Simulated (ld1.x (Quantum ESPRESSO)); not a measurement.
Before and after: TM potential for Po (Z = 84)

polonium (Po), norm-conserving Troullier–Martins (Kleinman–Bylander form), made with ld1.x (Quantum ESPRESSO) 7.5 (PBEsol, scalar-relativistic). Core [Xe] 4f14 5d10, reference 6s2 6p3.5 (charge +0.5). Waves: 6s (bound): rc 1.90 bohr; 6d channel at -0.1 Ry: rc 2.50 bohr; 6p (bound): rc 2.35 bohr. Local part: the p channel. Core correction: none.

Change: reference 6s2 6p4.

Cutoffs: the cutoffs (Ry, on a coarse ladder) from which the occupation-weighted sum of valence levels, in a spherical-Bessel basis at the reference potential, stays within 10 and 1 mRy of its value at 400 Ry; they do not see the model core or the augmentation charge, which bear on the density cutoff. Errors are all-electron minus pseudo energies relative to the spin-unpolarised reference configuration.

Q: What does the change do?

A: The potential gets neither clearly harder nor softer (30 Ry and 50 Ry → 30 Ry and 50 Ry); a bound ghost appears in d, which as a rule spoils a file.

```csv
quantity,base,changed
"cutoff, loose",30 Ry,30 Ry
"cutoff, tight",50 Ry,50 Ry
bound ghosts,none,d
"largest error over its own tests, meV",-64,-93
s: phases at 2.69 bohr within 0.05 rad from the reference energy up to (Ry; the scan ends near 5),1.4,1.7
p: phases at 2.69 bohr within 0.05 rad from the reference energy up to (Ry; the scan ends near 5),2.8,3.1
d: phases at 2.69 bohr within 0.05 rad from the reference energy up to (Ry; the scan ends near 5),0.5,0.6
```

 A true bound ghost makes a file unfit for plane-wave use even where its test errors are small: the radial tests pick states by their node count and pass the ghost by.

The phases are scanned on a grid, which can step over a narrow ghost, so a range of agreement may be shorter than given.

Of two timed runs behind this, the shorter took 6.5 s of wall time and the longer 6.8 s, on one thread (processor not recorded).
